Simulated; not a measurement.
Several starts with the same atoms were relaxed. InI3, drawn as [I][In]([I])[I]. Multiplicity 1 throughout.

Atoms are numbered as in this geometry, which each start damages in one way:

```xyz
4

In    -0.0002     0.0000     0.0004
I      2.5451    -0.4588    -0.7825
I     -0.9741    -1.2138     2.2093
I     -1.5709     1.6726    -1.4272
```
Charge 0, spin multiplicity 1.

Method: PBE0/def2-TZVP with def2 ECPs, restricted as run.

```json
[
 {"": "A", "start": "positions of In1 and I3 exchanged", "first stationary point": "minimum", "final structure": "I[I]1[In][I]1", "point group": "Cs", "ΔE (kcal/mol)": "36.3"},
 {"": "B", "start": "all coordinates scaled by 1.25", "first stationary point": "minimum", "final structure": "same bonds", "point group": "D3h", "ΔE (kcal/mol)": "0.0"},
 {"": "C", "start": "all coordinates scaled by 0.88", "first stationary point": "minimum", "final structure": "same bonds", "point group": "D3h", "ΔE (kcal/mol)": "0.0"},
 {"": "D", "start": "bond In1-I4 stretched by 1.4 A", "first stationary point": "minimum", "final structure": "same bonds", "point group": "D3h", "ΔE (kcal/mol)": "0.0"}
]
```

ΔE is the electronic energy of the final structure above the lowest one found. Bonds are judged by distance (1.2 times the sum of covalent radii, 1.32 for bridging hydrogen, 1.5 where pieces are held stiffly; atoms across a flat four-ring of two O, N, S or halogen bridges, and doubly bridged s-block atoms, are not joined). A few starts can't show that the lowest structure is among them.
